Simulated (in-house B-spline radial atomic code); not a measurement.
Orbital energies and mean radii along the 27-electron series, configuration [Ar] 3d9. The effective charge is n√(-2ε), a non-relativistic measure. Computed with a radial B-spline atomic code at the basis-set limit: Dirac-Hartree-Fock, average of the configuration, finite nuclei.

```csv
ion,Z,energy of 3s1/2 (Eh),mean radius of 3s1/2 (bohr),energy of 3d3/2 (Eh),mean radius of 3d3/2 (bohr),energy of 2p3/2 (Eh),mean radius of 2p3/2 (bohr),energy of 2s1/2 (Eh),mean radius of 2s1/2 (bohr),effective charge of 3s1/2
Bk70+,97,-408.4,0.13254,-328.63,0.12119,-896.2,0.052475,-1112.83,0.051844,85.739
Cf71+,98,-420.52,0.13046,-337.64,0.11958,-918.04,0.051859,-1145.19,0.050986,87.002
Es72+,99,-432.92,0.12841,-346.77,0.11801,-940.16,0.051255,-1178.34,0.050141,88.275
Fm73+,100,-445.58,0.12639,-356.04,0.11647,-962.56,0.050664,-1212.26,0.049309,89.557
Md74+,101,?,?,?,?,?,?,?,?,?
No75+,102,?,?,?,?,?,?,?,?,?
Lr76+,103,-485.27,0.12055,-384.62,0.11206,-1031.44,0.048959,-1319.07,0.046883,93.461
Rf77+,104,-499.1,0.11867,-394.41,0.11065,-1054.96,0.048413,-1356.46,0.046096,94.783
Db78+,105,-513.23,0.11681,-404.34,0.10928,-1078.76,0.047877,-1394.79,0.045319,96.116
```

(1) Fill in the row of Md74+.

(2) Fill in the row of No75+.

(3) How does the screening of 3s1/2 change?

## Answers

(1) energy of 3s1/2 (Eh): -458.52; mean radius of 3s1/2 (bohr): 0.12441; energy of 3d3/2 (Eh): -365.43; mean radius of 3d3/2 (bohr): 0.11497; energy of 2p3/2 (Eh): -985.24; mean radius of 2p3/2 (bohr): 0.050084; energy of 2s1/2 (Eh): -1247.02; mean radius of 2s1/2 (bohr): 0.048488; effective charge of 3s1/2: 90.848.

(2) energy of 3s1/2 (Eh): -471.76; mean radius of 3s1/2 (bohr): 0.12247; energy of 3d3/2 (Eh): -374.96; mean radius of 3d3/2 (bohr): 0.1135; energy of 2p3/2 (Eh): -1008.19; mean radius of 2p3/2 (bohr): 0.049516; energy of 2s1/2 (Eh): -1282.63; mean radius of 2s1/2 (bohr): 0.047679; effective charge of 3s1/2: 92.15.

(3) Z less the effective charge goes from 11.26 at Z = 97 to 8.88 at Z = 105.

Timing: 9 timed runs behind this needed 0.29 to 0.86 s of wall time each (median 0.54 s), on one thread (processor not recorded).
